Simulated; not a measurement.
Coupled-cluster diagnostics for MgC4⁺.

Geometry of the doublet (PBE0-D4/def2-SVP):

| atom | x (Å) | y (Å) | z (Å) |
| --- | --- | --- | --- |
| Mg1 | -0.0004 | 0.0030 | -0.0027 |
| C2 | -1.9469 | -1.9596 | -1.8291 |
| C3 | -1.2103 | -1.2153 | -1.1387 |
| C4 | 1.9475 | 1.9552 | 1.8332 |
| C5 | 1.2101 | 1.2168 | 1.1373 |

Correlated methods freeze 5 core orbitals; core or outer-core shells of Mg are correlated, in sets that lack core-valence functions. Another isomer (doublet) lies 4.99 eV lower at PBE0-D4/def2-TZVP; other spin states weren't run for this one.

Q: Estimate the CCSD(T) correlation energy, the shares of MP2 and (T), T1 and the reference's ⟨S²⟩ for: charge 1, doublet, own geometry in def2-TZVPP; and the rough time on 4 threads of Arm Neoverse V1 on a shared host.

A: 
```json
{"state": "charge 1, doublet, own geometry", "basis": "def2-TZVPP", "correlation (eV)": "-19.443", "MP2 share (%)": "84.1", "(T) share (%)": "4.7", "T1": "0.059", "⟨S²⟩ (pure)": "2.50 (0.75)", "wall time": "2.1 min", "remarks": "flagged by the program, large T1, spin-contaminated"}
```
Customary marks for T1 are 0.02 (closed shells), 0.045 (open shells) and about 0.05 (3d metals). T1 exceeds 0.02 in 1 of 1 rows and 0.045 in 1; the higher it lies, the less the single-reference result can be trusted.
